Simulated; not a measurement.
Reactions of C2H9BSSi, SMILES `CCBS[SiH3]`.

Isolated molecules relaxed with PBE0-D4/def2-TZVP; ΔE leaves out vibrations. CBS: MP2 limit from def2 TZ/QZ plus the TZ coupled-cluster correction, frozen cores. This one scheme is used for every species. DFT in def2-TZVPP. For Ge, Se outer-core shells are correlated without core-valence functions, which leaves a few kJ/mol of doubt a bond. Scalar relativity is left out up to krypton. Each species was taken in one conformer, which may not be the lowest.

```json
{"reaction": "`CCBS[SiH3]` + `O[SiH](F)[O][GeH3]` → `CO[SiH](F)[O][GeH3]` + `CBS[SiH3]`", "ωB97M-V (kJ/mol)": "42"}
{"reaction": "`CCBS[SiH3]` + `O=CO` → `CCBC(=O)O` + `[SiH3]S`", "ωB97M-V (kJ/mol)": "78"}
{"reaction": "`CCBS[SiH3]` + `O[SiH](F)[SeH]` → `F[SiH]([SeH])O[SiH3]` + `CCBS`", "ωB97M-V (kJ/mol)": "-49"}
{"reaction": "`CCBS[SiH3]` + `CPC` → `CP(C)C` + `CBS[SiH3]`", "ωB97M-V (kJ/mol)": "-37"}
{"reaction": "`CCBS[SiH3]` + H₂S → `CCBS` + `[SiH3]S`", "ωB97M-V (kJ/mol)": "-5"}
{"reaction": "`CCBS[SiH3]` + `[OH][GeH]` → `[SiH3][O][GeH]` + `CCBS`", "ωB97M-V (kJ/mol)": "-42"}
{"reaction": "`CCBS[SiH3]` + CH₃NH₂ → `CCBNC` + `[SiH3]S`", "ωB97M-V (kJ/mol)": "-64"}
{"reaction": "`CCBS[SiH3]` + `OC(F)F` → `CCOC(F)F` + `BS[SiH3]`", "ωB97M-V (kJ/mol)": "78"}
{"reaction": "`CCBS[SiH3]` + `C=CN[SiH2]Cl` → `C=CN([SiH3])[SiH2]Cl` + `CCBS`", "ωB97M-V (kJ/mol)": "12"}
{"reaction": "`CCBS[SiH3]` + `CNC` → `CN(C)[SiH3]` + `CCBS`", "ωB97M-V (kJ/mol)": "5"}
```

Give the CCSD(T)/CBS values in the same order. (Best estimate.)

Computed: 47, 82, -50, -37, -3, -41, -59, 79, 13, 7 kJ/mol.

Largest T1 diagnostic: 0.016, for `O=CO`.

Wall times of runs on species here (3 to 15 atoms): PBE0-D4/def2-TZVPP single point (24 runs), 0.25 to 4.8 s each on 2 to 4 threads, plus one NVIDIA H100 GPU for 2 of the runs; PBE0-D4/def2-TZVP vibrational analysis (21 runs), 2.9 s to 4.3 min each on 2 to 4 threads, plus one NVIDIA H100 GPU for one of the runs. They ran on various AMD EPYC, Arm Neoverse and Intel Xeon processors (where recorded). Some hosts and some GPUs were shared, and the program was a development build.
